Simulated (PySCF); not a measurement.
An unknown gives this computed stick spectrum. The calculation used TDDFT B3LYP/def2-SVPD, vertical, gas phase, core orbitals frozen in the response (PySCF 2.14.0, density-fitted response routines). Geometries: GFN2-xTB, one conformer each.

```
state  E (eV)       f
   S1    7.02  0.0030
   S2    7.30  0.0004
   S3    7.54  0.0094
   S4    7.82   0.027
   S5    7.85  0.0043
   S6    7.97   0.049
   S7    7.99  0.0053
   S8    8.08   0.013
```

Triplets computed (Tamm–Dancoff): 6.91, 7.17, 7.25 eV.

Orbital energies (eV): HOMO-3 -9.31, HOMO-2 -8.70, HOMO-1 -8.25, HOMO -7.72, LUMO 0.20, LUMO+1 0.44, LUMO+2 0.92.

Problem. Which candidate is it? All have the formula C4H9FOSi.
A. `C1C[SiH2]C[C@H](F)O1`
B. `OCC/C([SiH3])=C/F`
C. `CO[Si@@H]1CC[C@H]1F`
D. `C[C@@H]1C[C@H](F)[SiH2]O1`

Solution. A. Its S1, at 7.02 eV, is the highest among the candidates; the nearest of the others has S1 at 6.59 eV. S1 is HOMO→LUMO (98%). Löwdin shares by element: HOMO oxygen 44%, carbon 28% or more (atoms not listed hold the other 28%); LUMO silicon 21%, carbon 18% or more, hydrogen 7% or more (atoms not listed hold the other 54%). At the same level the other candidates give, for their lowest levels:
- `C[C@@H]1C[C@H](F)[SiH2]O1`: 6.59 eV (f 0.022); 6.65 eV (f 0.007); 7.17 eV (f 0.005); 7.28 eV (f 0.027); 7.70 eV (f 0.007); T1 6.18 eV; HOMO -7.84, LUMO -0.19 eV
- `OCC/C([SiH3])=C/F`: 6.18 eV (f 0.061); 6.49 eV (f 0.048); 6.85 eV (f 0.006); 6.90 eV (f 0.148); 7.05 eV (f 0.015); T1 4.25 eV; HOMO -7.11, LUMO -0.46 eV
- `CO[Si@@H]1CC[C@H]1F`: 6.24 eV (f 0.028); 6.53 eV (f 0.006); 6.93 eV (f 0.034); 7.06 eV (f 0.017); 7.28 eV (f 0.005); T1 5.79 eV; HOMO -7.34, LUMO -0.17 eV

Without π bonds the low states are Rydberg-like; a valence basis with one diffuse set may place them up to an eV too high.

Time and hardware: 4 timed runs behind this (TDDFT B3LYP/def2-SVPD; inputs of 16 atoms) took 48 to 88 s of wall time each, on one thread of Arm Neoverse N1 or Arm Neoverse V1. The hosts were shared with other jobs.
